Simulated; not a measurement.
Geometry optimisation, RKS CAM-B3LYP-D4/def2-SVP.

Input:

```yaml
crystal:
  periodic: [false, false, false]
  atoms:
    - { symbol: "N", position_ang: [-1.783, 0.811, -0.0758] }
    - { symbol: C, position_ang: [-0.6862, 1.1609, 0.7533] }
    - { symbol: Al, position_ang: [0.4361, -0.4525, 0.9479] }
    - { symbol: Si, position_ang: [1.4956, -1.4473, -0.9517] }
    - { symbol: H, position_ang: [-1.4885, 0.7159, -1.0854] }
    - { symbol: H, position_ang: [-2.4494, 1.7153, -0.1022] }
    - { symbol: H, position_ang: [-1.0025, 1.4745, 1.7671] }
    - { symbol: H, position_ang: [-0.0459, 2.0039, 0.2989] }
    - { symbol: H, position_ang: [0.7372, -1.053, 2.453] }
    - { symbol: H, position_ang: [2.2912, -0.4837, -1.6051] }
    - { symbol: H, position_ang: [0.3383, -1.88, -1.8391] }
    - { symbol: H, position_ang: [2.2342, -2.6201, -0.5269] }
basis:
  gaussian: { orbitals: def2-SVP }
hamiltonian:
  xc: cam_b3lyp
  dispersion: d4
relax:
  f_tol: 0.015
  max_steps: 40
```

Command:

```bash
$ dft run input.yaml --threads 2 --pin off --max-ram 3072MiB --backend cpu --events-out ev --progress --plain --runs-dir out
```

Where does it end, and by what steps?

It did not converge within its limit. The force dipped under the threshold on the way, but the program's further checks kept it going. After 39 steps the energy has fallen by 1.143 eV; H9 moved furthest, 1.52 Å. Joined: N1–Al3 (2.75 → 2.02 Å).

```csv
step,energy less start (eV),largest force component (eV/Å),accepted
0,0.0000,3.115,yes
2,-0.5546,0.346,yes
4,-0.6349,0.625,yes
6,-0.8636,1.027,yes
8,-0.9747,0.980,no
10,-1.0716,0.214,yes
12,-1.1118,0.308,yes
14,-1.1021,0.307,no
16,-1.1219,0.108,no
18,-1.1240,0.019,yes
20,-1.1242,0.015,yes
22,-1.1244,0.039,yes
24,-1.1249,0.062,yes
26,-1.1264,0.116,yes
28,-1.1268,0.149,no
30,-1.1327,0.049,yes
32,-1.1366,0.062,yes
34,-1.1381,0.216,no
36,-1.1396,0.012,yes
38,-1.1414,0.142,no
39,-1.1425,0.039,yes
```

```xyz
12
Properties=species:S:1:pos:R:3
N -1.383 0.762 0.074
C -0.264 1.414 0.874
Al -0.008 -0.525 0.808
Si 1.378 -1.418 -0.994
H -1.451 1.070 -0.894
H -2.302 0.845 0.506
H -0.663 1.954 1.741
H 0.314 2.094 0.237
H -0.655 -1.405 1.957
H 1.665 -0.369 -2.028
H 0.736 -2.558 -1.725
H 2.710 -1.918 -0.523
```

Time of the run: 43 s on 2 threads of AMD EPYC 9R45 96-Core Processor (Zen 5), with other jobs on the host, peak memory 0.28 GiB.
